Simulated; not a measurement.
Reaction (substitution at a C–Ge bond): `C[CH](C)[Ge][NH2]` + `C[O][In]([OH])[OH]` → `C[O][In]([OH])[O]C(C)C` + `[NH2][GeH]`

Program: an electronic-structure code. Geometries: PBE0-D4/def2-TZVP. ΔE: electronic, gas phase. CCSD(T)/CBS adds triple-zeta CCSD(T) − MP2 to the extrapolated MP2 energy (def2 sets, frozen cores). DFT in def2-TZVPP. B3LYP here is the variant with VWN-RPA as its local correlation; programs differ in this. Elements past krypton have def2 core potentials. For Ge, In outer-core shells are correlated without core-valence functions, which leaves a few kJ/mol of doubt a bond. Scalar relativity is left out up to krypton. Each species was taken in one conformer, which may not be the lowest.

```
             level  ΔE (kJ/mol)  difference from CCSD(T)/CBS
            PBE-D4         42.3                         -4.0
         r2SCAN-D4         38.2                         -8.1
           PBE0-D4         43.0                         -3.3
          B3LYP-D4         39.7                         -6.6
           ωB97X-V         36.3                        -10.0
           ωB97M-V         39.8                         -6.5
            B2PLYP         42.6                         -3.7
               PBE         41.8                         -4.5
            r2SCAN         38.5                         -7.8
              PBE0         42.7                         -3.6
             B3LYP         38.6                         -7.7
     HF/def2-TZVPP         30.8                        -15.5
    MP2/def2-TZVPP         54.1                          7.8
SCS-MP2/def2-TZVPP         47.8                          1.5
   CCSD/def2-TZVPP         42.7                         -3.6
CCSD(T)/def2-TZVPP         43.0                         -3.3
     HF/def2-QZVPP         30.2                        -16.1
    MP2/def2-QZVPP         55.8                          9.5
SCS-MP2/def2-QZVPP         49.4                          3.1
      HF/CBS(def2)         30.1                        -16.2
     MP2/CBS(def2)         57.4                         11.1
    CCSD/CBS(def2)         46.0                         -0.3
       CCSD(T)/CBS         46.3                            0
```

Largest T1 diagnostic among the species: 0.017.

In def2-TZVPP, CCSD(T) changes the Hartree–Fock value by +12.2 kJ/mol (the triples alone add +0.3 kJ/mol) and MP2 changes it by +23.3 kJ/mol.

CCSD(T)/CBS has its own doubt, a few kJ/mol and more with outer-core shells, so smaller differences from it don't rank the levels.

Wall-clock times of runs on species here (5 to 19 atoms): PBE-D4/def2-TZVPP single point (4 runs), 1.1 to 19 s each on 2 to 8 threads, plus one NVIDIA H100 GPU for one of the runs; B97M-V/def2-TZVPP single point (3 runs), 2.5 to 31 s each on 2 to 8 threads, plus one NVIDIA H100 GPU for one of the runs; MP2/def2-QZVPP single point (3 runs), 4.1 to 28 s each on 2 to 8 threads, plus one NVIDIA H100 GPU for 2 of the runs; PBE0-D4/def2-TZVP vibrational analysis (2 runs), 20 s to 3.2 min each on 2 to 8 threads. They ran on AMD EPYC 7R13 or Arm Neoverse V1 (where recorded). Some hosts and some GPUs were shared with other jobs. The program was a development build.
